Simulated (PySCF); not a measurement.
Intended: C$_{4}$H$_{12}$B$_{2}$ (SMILES CB(C)B(C)C), singlet, at a GFN2-xTB geometry, PBE0/6-31G in PySCF.

Here is a job for PySCF.
```python
from pyscf import gto, scf, dft

mol = gto.Mole()
mol.atom = '''
    B     0.805646   -0.169685   -0.016321
    C     1.499559   -0.821544   -1.285669
    C     1.756765    0.131647    1.217404
    B    -0.805224    0.171584    0.017278
    C    -1.887129   -0.921441    0.407734
    C    -1.369265    1.611022   -0.339628
    H     1.412430   -1.904702   -1.189176
    H     1.027128   -0.560142   -2.230177
    H     2.562496   -0.601818   -1.364185
    H     1.255631    0.095488    2.182336
    H     2.630307   -0.515837    1.262778
    H     2.131355    1.149929    1.103895
    H    -2.807919   -0.501899    0.808247
    H    -1.523696   -1.673027    1.105338
    H    -2.159668   -1.455788   -0.503490
    H    -0.752633    2.166600   -1.042931
    H    -1.387437    2.195624    0.581248
    H    -2.389683    1.597973   -0.717710
'''
mol.basis = '6-31g'
mol.charge = 0
mol.spin = 0
mol.verbose = 4
mol.build()

mf = dft.RKS(mol)
mf.xc = '0.25*HF + 0.75*PBE + PBE'
mf.kernel()
```

The log (banner, timings and long lists left out):

```
PySCF version 2.14.0

[INPUT] verbose = 4
[INPUT] num. atoms = 18
[INPUT] num. electrons = 46
[INPUT] charge = 0
[INPUT] spin (= nelec alpha-beta = 2S) = 0
[INPUT] symmetry False subgroup None
[INPUT] Mole.unit = angstrom
[INPUT] Symbol           X                Y                Z      unit          X                Y                Z       unit  Magmom
[...]
nuclear repulsion = 204.088318847484
number of shells = 54
number of NR pGTOs = 180
number of NR cGTOs = 78
basis = 6-31g
ecp = {}

******** <class 'pyscf.dft.rks.RKS'> ********
method = RKS
initial guess = minao
damping factor = 0
level_shift factor = 0
DIIS = <class 'pyscf.scf.diis.CDIIS'>
diis_start_cycle = 1
diis_space = 8
diis_damp = 0
SCF conv_tol = 1e-09
SCF conv_tol_grad = None
SCF max_cycles = 50
direct_scf = True
direct_scf_tol = 1e-13
XC library pyscf.dft.libxc version 7.1.2
    S. Lehtola, C. Steigemann, M. J. T. Oliveira, and M. A. L. Marques,  SoftwareX 7, 1–5 (2018)
XC functionals = 0.25*HF + 0.75*PBE + PBE
    J. P. Perdew, K. Burke, and M. Ernzerhof,  Phys. Rev. Lett. 77, 3865 (1996)
    J. P. Perdew, K. Burke, and M. Ernzerhof,  Phys. Rev. Lett. 78, 1396 (1997)
    J. P. Perdew, K. Burke, and M. Ernzerhof,  Phys. Rev. Lett. 77, 3865 (1996)
    J. P. Perdew, K. Burke, and M. Ernzerhof,  Phys. Rev. Lett. 78, 1396 (1997)
radial grids:
    Treutler-Ahlrichs [JCP 102, 346 (1995); DOI:10.1063/1.469408] (M4) radial grids

becke partition: Becke, JCP 88, 2547 (1988); DOI:10.1063/1.454033
pruning grids: <function nwchem_prune>
grids dens level: 3
symmetrized grids: False
atomic radii adjust function: <function treutler_atomic_radii_adjust>
small_rho_cutoff = 0
Set gradient conv threshold to 3.16228e-05
Initial guess from minao.
tot grids = 202264
init E= -242.435390753257
[...]
cycle= 1 E= -243.027438285851  delta_E= -0.592  |g|= 1.23  |ddm|= 4.22
[...]
cycle= 2 E= -243.253144520746  delta_E= -0.226  |g|= 0.864  |ddm|= 1.89
[...]
cycle= 3 E= -243.473894137983  delta_E= -0.221  |g|= 0.034  |ddm|= 0.804
[...]
cycle= 4 E= -243.474322484327  delta_E= -0.000428  |g|= 0.0128  |ddm|= 0.0896
[...]
cycle= 5 E= -243.474391656746  delta_E= -6.92e-05  |g|= 0.000993  |ddm|= 0.024
[...]
cycle= 6 E= -243.474392032472  delta_E= -3.76e-07  |g|= 6.4e-05  |ddm|= 0.00229
[...]
cycle= 7 E= -243.474392034311  delta_E= -1.84e-09  |g|= 8.42e-06  |ddm|= 0.000192
[...]
cycle= 8 E= -243.474392034342  delta_E= -3.05e-11  |g|= 1.96e-06  |ddm|= 2.33e-05
[...]
Extra cycle  E= -243.474392034342  delta_E= -6.25e-13  |g|= 1.47e-06  |ddm|= 3.38e-06
converged SCF energy = -243.474392034342
```

Question: Find the mistake and give the fix.

Answer: The text has no comma between exchange and correlation. The run ends without an error, but with the wrong result: -243.47439 Eh against -209.03093 Eh for the correct input (-34.44 Eh). Signs: functional in use 0.25*HF + 0.75*PBE + PBE in place of pbe0. Mend: '0.25*HF + 0.75*PBE, PBE'.
```diff
 mf = dft.RKS(mol)
-mf.xc = '0.25*HF + 0.75*PBE + PBE'
+mf.xc = 'pbe0'
 mf.kernel()
```
